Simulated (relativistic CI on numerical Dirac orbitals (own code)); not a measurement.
**Db22+: q coefficients and field-shift factors**

Computed by Dirac-Coulomb-Breit CI, KLI orbitals optimised for each configuration, derivatives by finite differences, unscaled Slater integrals, QED left out (own radial code, finite nucleus).

Configurations in the expansion (outside the closed core [Xe] 4f14 5d10): 5f3 6s2, 5f5, 5f4 6s, 5f 6s2 6p2, 5f2 6s2 6p, 5f 6s2 6d2, 5f2 6s2 6d, 5f 6s2 6p 6d. Levels of other configurations are missing.

With x = (α/α₀)² − 1 an excitation energy changes as ω = ω₀ + qx; K = 2q/ω₀ is the relative enhancement. Terms are leading LS components, so labels can repeat. The field-shift factor is F = δν/δ⟨r²⟩ for the transition from the lowest level.

Lowest level 5f3 6s2 4I°_9/2.

```tsv
Level	ω₀ (cm⁻¹)	q (cm⁻¹)	K	F (GHz/fm²)
5f3 6s2 4F°_3/2	23975.1	-7961	-0.664	10.7
5f3 6s2 4I°_11/2	31940.5	31270	1.96	15.3
5f3 6s2 4G°_5/2	38813.1	2456	0.127	-4.03
5f3 6s2 2G°_9/2	46462.4	26580	1.14	17.7
5f3 6s2 4I°_13/2	51105.5	37260	1.46	20
5f3 6s2 4S°_3/2	53907.9	23140	0.858	24.9
5f3 6s2 4F°_5/2	54371.1	27850	1.02	17.4
5f3 6s2 2G°_7/2	56054.5	28410	1.01	18.3
5f3 6s2 2K°_15/2	64293.3	39170	1.22	18.5
5f3 6s2 4G°_7/2	65483.9	33490	1.02	13.4
5f3 6s2 2H°_11/2	74600.6	27390	0.734	27.4
5f3 6s2 4D°_1/2	74899.4	29590	0.79	16.7
5f3 6s2 4D°_3/2	75233.5	26690	0.709	19.8
5f3 6s2 4D°_5/2	75616.8	22480	0.594	19.1
5f3 6s2 2K°_13/2	78275.5	52040	1.33	31.5
5f3 6s2 4F°_9/2	78693.8	42590	1.08	24.7
5f3 6s2 4G°_9/2	89300.7	55590	1.24	31.5
5f3 6s2 2G°_7/2	91278.6	59880	1.31	32.9
5f3 6s2 2L°_15/2	91737.6	60340	1.32	31
5f3 6s2 2H°_11/2	93912.7	55050	1.17	32.6
5f3 6s2 2D°_3/2	95301.8	51980	1.09	39
5f4 6s 6I_7/2	97601.5	893700	18.3	-4600
5f3 6s2 2D°_5/2	102609.5	56670	1.1	38.4
```

At this charge transitions that keep the count of f electrons are usually good to a few per cent. Terms inside the open d or f shell come out 10 to 20 % too wide with unscaled integrals. Levels that differ in their count of f electrons can be misplaced by several ten thousand cm⁻¹, since the correlation energy of f electrons is missing or only estimated; rates across such gaps can be off by orders of magnitude.
